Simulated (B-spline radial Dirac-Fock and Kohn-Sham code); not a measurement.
Magnetic form factor of the 4f shell of Es⁴⁰⁺

System: Es⁴⁰⁺, configuration [Kr] 4d10 4f13.

Model: relativistic Hartree-Fock (Dirac-Fock) wave functions, averaged over the configuration. Program: a radial finite-basis atomic code. ⟨j_K⟩ is the integral of the 4f radial density with the spherical Bessel function j_K(4πsr), s = sin θ/λ.

Hund's rules give S = 1/2, L = 3, J = 7/2 for 4f13, so g = 1.143, and the dipole approximation is F = ⟨j0⟩ + C₂⟨j2⟩ with C₂ = (2 − g)/g = 0.750.

```csv
s (Å⁻¹),⟨j0⟩,⟨j2⟩,⟨j4⟩,⟨j6⟩,F (dipole)
0,1.0000,0.0000,0.0000,0.0000,1.0000
0.04,0.9988,0.0005,0.0000,0.0000,0.9992
0.05,0.9982,0.0007,0.0000,0.0000,0.9987
0.07,0.9964,0.0014,0.0000,0.0000,0.9975
0.08,0.9954,0.0019,0.0000,0.0000,0.9967
0.11,0.9912,0.0035,0.0000,0.0000,0.9939
0.13,0.9878,0.0049,0.0000,0.0000,0.9914
0.17,0.9792,0.0083,0.0000,0.0000,0.9854
0.21,0.9684,0.0126,0.0001,0.0000,0.9778
0.26,0.9520,0.0190,0.0001,0.0000,0.9662
0.32,0.9281,0.0283,0.0003,0.0000,0.9494
0.41,0.8847,0.0449,0.0009,0.0000,0.9184
0.51,0.8272,0.0664,0.0020,0.0000,0.8770
0.63,0.7483,0.0947,0.0043,0.0001,0.8193
0.79,0.6328,0.1332,0.0096,0.0004,0.7327
0.99,0.4848,0.1764,0.0201,0.0014,0.6171
1.24,0.3148,0.2139,0.0388,0.0044,0.4752
1.55,0.1506,0.2283,0.0663,0.0115,0.3218
```

Radial moments of the shell: ⟨r²⟩ = 0.09874, ⟨r⁴⟩ = 0.01593, ⟨r⁶⟩ = 0.003836 in powers of bohr.

Values without a named source are computed, but for edge energies of neutral atoms, which are taken from tables.
